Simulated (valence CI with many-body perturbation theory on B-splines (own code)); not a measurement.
Results of a calculation; reference values are marked as such.
**Fm⁹³⁺: what the settings do**

Method: relativistic CI+MBPT: five valence electrons over a frozen Dirac-Fock core [He], a basis of 6 s, 6 p, 5 d, 3 f, 1 g functions for each j, with the one-electron correlation potential Σ1 (screened to all orders), the two-electron term Σ2, the three-electron term Σ3, Breit, model QED; selected single and double excitations, second order for the rest, scaled by the run's own slope (own B-spline code, finite nucleus).

The last digits are not significant, and no measured levels were compared; by estimate large intervals hold to a few tenths of a per cent, small ones and those within an open d or f shell to about a per cent. Among the levels kept, up to 1900 cm⁻¹ of a level comes from second order outside the variational space, and about a tenth of that is noise between levels of different J, which matters for small intervals.

The reference run has the lowest level (2s^2 2p1/2^2 2p3/2) J=3/2 and an ionisation energy of 31811.1 eV. Its largest variational space holds 10000 state functions.

Levels are named by their leading jj configuration (3d3/2^4 stands for four electrons in 3d with j = 3/2), which in mixed levels can hold well under half, so a name can repeat and another be missing. Letters in brackets count levels of one name in rising energy.

Changed runs:
A. highest l in the core sums 6 → 5; QED terms on → off
B. size limit of the variational space 10000 → 6000
C. scale of Σ1 1 → 0
D. start configuration 2s2 2p3 → 2s5 (bad on purpose)

Excitation energies of the reference run in × 10³ cm⁻¹, and shifts in cm⁻¹:

```
                       Level  Reference        A        B      C
  (2s^2 2p1/2 2p3/2^2) J=3/2      48552   -10206      -18  -4925
  (2s^2 2p1/2 2p3/2^2) J=5/2      48699   -10301     -4.7  -4921
  (2s^2 2p1/2 2p3/2^2) J=1/2      49438    -9794     +1.1  -4933
  (2s 2p1/2^2 2p3/2^2) J=5/2      53169  +423011     -9.1   +391
  (2s 2p1/2^2 2p3/2^2) J=1/2      54519  +423864     -0.7   +379
  (2s 2p1/2^2 2p3/2^2) J=3/2      54534  +424125      -25   +386
        (2s^2 2p3/2^3) J=3/2      98229   -15895     -4.5  -9849
(2s 2p1/2 2p3/2^3) J=3/2 [a]     102165  +414961     -6.1  -4550
    (2s 2p1/2 2p3/2^3) J=5/2     102504  +414697      -11  -4538
    (2s 2p1/2 2p3/2^3) J=1/2     103471  +415658        0  -4547
(2s 2p1/2 2p3/2^3) J=3/2 [b]     103477  +415671      -12  -4546
     (2p1/2^2 2p3/2^3) J=3/2     108576  +845182     -7.3   +710
      Ionisation energy (eV)    31811.1    +10.6  +0.0008  -0.29
```

Run D: It gave no result: a shell was given more electrons than it holds. The program said: "a valence shell holds more than 4l+2 electrons".

Timing: 4 of the runs behind this took 7.8 to 10 s of wall time each, on one thread of Arm Neoverse V1. The hosts were shared, so the times are rough.
